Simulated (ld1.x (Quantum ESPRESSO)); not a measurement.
Results of a calculation; reference values are marked as such.
# Hardness and transferability of assorted potentials

Generated with ld1.x 7.5 (TM, RRKJ, ultrasoft, PAW), atompaw 4.2 or ONCVPSP 4.0.1. The cutoff is in Ry: for ld1.x and atompaw files where the sum of valence levels is converged to 10 mRy in a Bessel basis, for ONCV files where the hardest occupied wave has 1 mHa per electron of residual kinetic energy. The error is the largest all-electron minus pseudo excitation energy over each file’s own test configurations (ionisations up to +4, promotions, holes and added fractions of an electron), all of which were solved. The labels leave out finer settings (local radius, basis sizes, second energies), which also bear on the numbers. Spin-polarised tests are not counted. The rows are a selection from randomly drawn settings: files with unsolved tests, undetermined cutoffs or missed reference levels are left out.

A true bound ghost makes a file unfit for plane-wave use even where its test errors are small: the radial tests pick states by their node count and pass the ghost by.

| element | potential | cutoff (Ry) | largest error (meV) | bound ghosts |
| --- | --- | --- | --- | --- |
| N | ultrasoft, PBE, scalar-relativistic, rc 1.00/2.90/2.10 (spd), local smoothed, core correction yes, reference 2s2 2p3 | 12 | +309 | none |
| O | PAW, LDA (PZ), scalar-relativistic, rc 0.75/1.15/1.15 (spd), local smoothed, core correction yes, reference 2s1 2p5 | 55 | -24 | none |
| Ge | TM semilocal, PW91, scalar-relativistic, rc 1.70/1.70/1.40 (spd), local p, core correction yes, reference 4s1.5 4p2.5 | 21 | -218 | none |
| Cd | TM semilocal, LDA (PZ), scalar-relativistic, rc 2.30/2.92/1.90 (spd), local d, core correction yes, reference 4d10 5s0.5 5p0 | 60 | -104 | none |
| I | ultrasoft, PBE, fully relativistic, rc 1.95/1.65/1.10 (spd), local smoothed, core correction yes, reference 4d10 5s1.75 5p5.25 | 140 | -152 | s, p1/2, p3/2 |
| Np | ultrasoft, PBE, scalar-relativistic, rc 2.35/2.55/2.45/1.35 (spdf), local smoothed, core correction no, reference 5f4 6s2 6p6 6d1.5 7s1.5 7p0 | 80 | +289 | none |

(1) Fill in the row for Hf: TM semilocal, LDA (PZ), scalar-relativistic, rc 3.10/3.75/1.70 (spd), local p, core correction yes, reference 5d2 6s1 6p1.

(2) Fill in the row for Br: TM, PBEsol, scalar-relativistic, rc 1.00/1.45/1.00 (spd), local p, core correction yes, reference 3d10 4s2 4p5.

Answers

(1) cutoff 21 Ry, largest error -93 meV, bound ghosts: none.

(2) cutoff 300 Ry, largest error -889 meV, bound ghosts: s.

Timing: 8 timed runs behind this took 0.85 to 2.7 s of wall time each (median 1.9 s), on one thread (processor not recorded).
